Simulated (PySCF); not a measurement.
## Finite-field polarisability of F⁺ (fluorine, charge +1)

[He] 2s2 2p4, high-spin 3P determinant. All numbers are calculated (PySCF 2.14, the spin-free X2C one-electron Hamiltonian (Gaussian nucleus), in aug-cc-pCVTZ-DK with one added diffuse shell each of s, p, d, f type (8s7p5d3f, 75 functions)). Frozen: 1s2. Energy changes in a uniform field (μhartree):

```json
{"axis": "x", "F (au)": "0.011", "HF": "-109.024", "MP2": "-111.295", "CCSD": "-111.198", "CCSD(T)": "-111.545"}
{"axis": "x", "F (au)": "0.022", "HF": "-436.158", "MP2": "-445.258", "CCSD": "-444.872", "CCSD(T)": "-446.260"}
{"axis": "y", "F (au)": "0.011", "HF": "-96.034", "MP2": "-100.645", "CCSD": "-101.206", "CCSD(T)": "-101.718"}
{"axis": "y", "F (au)": "0.022", "HF": "-384.297", "MP2": "-402.773", "CCSD": "-405.022", "CCSD(T)": "-407.077"}
```

By symmetry the remaining axis equals x.

Question: Derive α along x at CCSD(T) from the two fields.

Answer: With ΔE = −αF²/2 − γF⁴/24, α = −(16 ΔE(F) − ΔE(2F))/(6F²) = 1.844 bohr³.

Question: And the mean polarisability at each level?

Answer: The components xx, yy, zz at CCSD(T) are 1.844, 1.681, 1.844, the third axis being equal by symmetry to one of the two computed. Means: HF 1.730, MP2 1.781, CCSD 1.783, CCSD(T) 1.789 bohr³.
